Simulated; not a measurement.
Reactions of BH6InSi (`B[SiH2][InH2]`).

Computed with an electronic-structure code on PBE0-D4/def2-TZVP structures; ΔE is electronic, products minus reactants. CCSD(T)/CBS adds triple-zeta CCSD(T) − MP2 to the extrapolated MP2 energy (def2 sets, frozen cores). This one scheme is used for every species, atoms too. Functionals use def2-TZVPP. B3LYP here is the variant with VWN-RPA as its local correlation; programs differ in this. Open shells (•) are unrestricted, without spin–orbit coupling. Spin–orbit coupling would lower the free atoms: a little for B, Si; strongly for In. Elements past krypton have def2 core potentials. Bonds to Br, Ge, In, Te are less sure, by a few kJ/mol each and by 10 to 20 or more in all where they break to atoms, as the def2 sets lack core-valence functions. Scalar relativity is left out up to krypton. Each species was taken in one conformer, which may not be the lowest.

| reaction | B3LYP-D4 (kJ/mol) | CCSD(T)/CBS(def2) (kJ/mol) |
| --- | --- | --- |
| `B[SiH2][InH2]` + HBr → `B[SiH2]Br` + `[InH3]` | -37 | -30 |
| `B[SiH2][InH2]` + H₂O → `B[SiH2]O` + `[InH3]` | -27 | -13 |
| `B[SiH2][InH2]` + `S[CH2][GeH3]` → `BS[CH2][GeH3]` + `[SiH3][InH2]` | -110 | -100 |
| `B[SiH2][InH2]` + `N[SiH]1C[SiH2][SiH2]1` → `N[SiH2][InH2]` + `B[SiH]1C[SiH2][SiH2]1` | 5 | 10 |
| `B[SiH2][InH2]` + `O[SiH](O)[SiH3]` → `BO[SiH](O)[SiH3]` + `[SiH3][InH2]` | -141 | -129 |
| `B[SiH2][InH2]` + `C[SiH3]` → `[SiH3][InH2]` + `B[SiH2]C` | 28 | 35 |
| `B[SiH2][InH2]` → B• + 6 H• + In• + Si• | 2352 | 2361 |
| `B[SiH2][InH2]` + `C=C[SiH](F)O[SiH3]` → `[SiH3][SiH2][InH2]` + `BO[SiH](F)C=C` | -45 | -36 |
| `B[SiH2][InH2]` + `N[SiH2][TeH]` → `B[Te][SiH2]N` + `[SiH3][InH2]` | -70 | -67 |
| `B[SiH2][InH2]` + NH₃ → `N[SiH2][InH2]` + BH₃ | -27 | -19 |

Largest T1 diagnostic: 0.015, for In•.

Wall times of runs on species here (2 to 14 atoms): PBE0-D4/def2-TZVPP single point (23 runs), 0.2 to 4.4 s each on 2 to 4 threads, plus one NVIDIA H100 GPU for one of the runs; PBE0-D4/def2-TZVP vibrational analysis (18 runs), 0.8 s to 3 min each on 2 to 4 threads, plus one NVIDIA H100 GPU for 2 of the runs. They ran on various AMD EPYC, Arm Neoverse and Intel Xeon processors (where recorded). Some hosts and some GPUs were shared with other jobs. The program was a development build.
